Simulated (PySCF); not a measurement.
C5H6N, SMILES c1cccc[nH+]1, charge +1. Atoms are numbered in the order given.

```xyz
12

C      0.0000     0.0000     1.4135
C      0.0000    -1.2095     0.7153
C      0.0000    -1.1844    -0.6672
N      0.0000     0.0000    -1.3047
C      0.0000     1.1844    -0.6672
C      0.0000     1.2095     0.7153
H      0.0000     0.0000     2.5064
H      0.0000    -2.1685     1.2358
H      0.0000    -2.0816    -1.2888
H      0.0000     0.0000    -2.3251
H      0.0000     2.0816    -1.2888
H      0.0000     2.1685     1.2358
```
Charge +1, spin multiplicity 1.

Coordinates come from a PBE0-D3(BJ)/def2-SVP optimisation. The isomer is the one that the SMILES or the coordinates give; other isomers of the formula were not compared.

Two levels are set side by side: PBE/pcSseg-1 (PySCF) and HF/pcSseg-1 (PySCF). GIAO shifts against NH3 (¹⁵N), TMS (¹H), TMS (¹³C) at the same level; non-relativistic, no solvent, atoms listed together averaged. Differences are taken from unrounded values.

```
quantity                   HF    PBE  PBE minus HF
----------------------  -----  -----  ------------
δ(¹³C) of C1 (ppm)      170.5  157.4         -13.1
δ(¹³C) of C2, C6 (ppm)  133.8  137.9           4.1
δ(¹³C) of C3, C5 (ppm)  156.3  144.7         -11.7
δ(¹⁵N) of N4 (ppm)      208.6  216.3           7.8
δ(¹H) of H7 (ppm)        9.89   9.27         -0.61
δ(¹H) of H8, H12 (ppm)   8.73   8.72         -0.01
δ(¹H) of H9, H11 (ppm)   9.37   8.74         -0.62
δ(¹H) of H10 (ppm)      10.91  10.53         -0.38
```

Rough cost on one machine, each run with all the roots and properties that it gave: HF against PBE within a factor of 2.
